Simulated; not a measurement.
Which isomer of C2H8BN gives these data?

These gas-phase data were calculated for one isomer of C2H8BN at B3LYP-D3(BJ)/def2-SVP (harmonic, unscaled wavenumbers; equilibrium rotational constants with average atomic masses):

* rotational constants: 8.17, 7.347, 4.063 GHz
* all wavenumbers above 1500 cm⁻¹: 3678, 3580, 3097, 3096, 3084, 3079, 3015, 3011, 1603

Candidates:

(1) `CBNC`, a singlet
(2) `CB(C)N`, a singlet
(3) `CCBN`, a singlet

Question: Which candidate do the data belong to?

Answer: Candidate (2). No mode falls between 2350 and 2900 cm⁻¹, where the B–H stretch of (1), (3) would stand.

The same quantities for all candidates:

```
     rotational constants (GHz)                           wavenumbers above 1500 cm⁻¹  E above the lowest, B3LYP-D3(BJ)/def2-SVP (kcal/mol)
(1)         33.04, 3.579, 3.365  3568, 3137, 3094, 3082, 3062, 3012, 3005, 2555, 1567                                                  15.2
(2)          8.17, 7.347, 4.063  3678, 3580, 3097, 3096, 3084, 3079, 3015, 3011, 1603                                                   0.0
(3)         23.11, 3.669, 3.551  3677, 3577, 3101, 3092, 3034, 3020, 2994, 2554, 1602                                                  12.4
```

Harmonic stretches to hydrogen usually lie a few per cent above observed fundamentals. Each candidate is one conformer. Programs: an electronic-structure code.

Timing: 6 timed runs behind this (inputs of 12 atoms) took 5.7 to 56 s of wall time each (median 33 s), on 2 threads of Intel Xeon 6975P-C (Granite Rapids). Launch command: `dft run input.yaml --threads 2 --pin off --max-ram 4350MiB --events-out events.jsonl --progress --plain --runs-dir runs`. The hosts were shared with other jobs. The program was a development build.
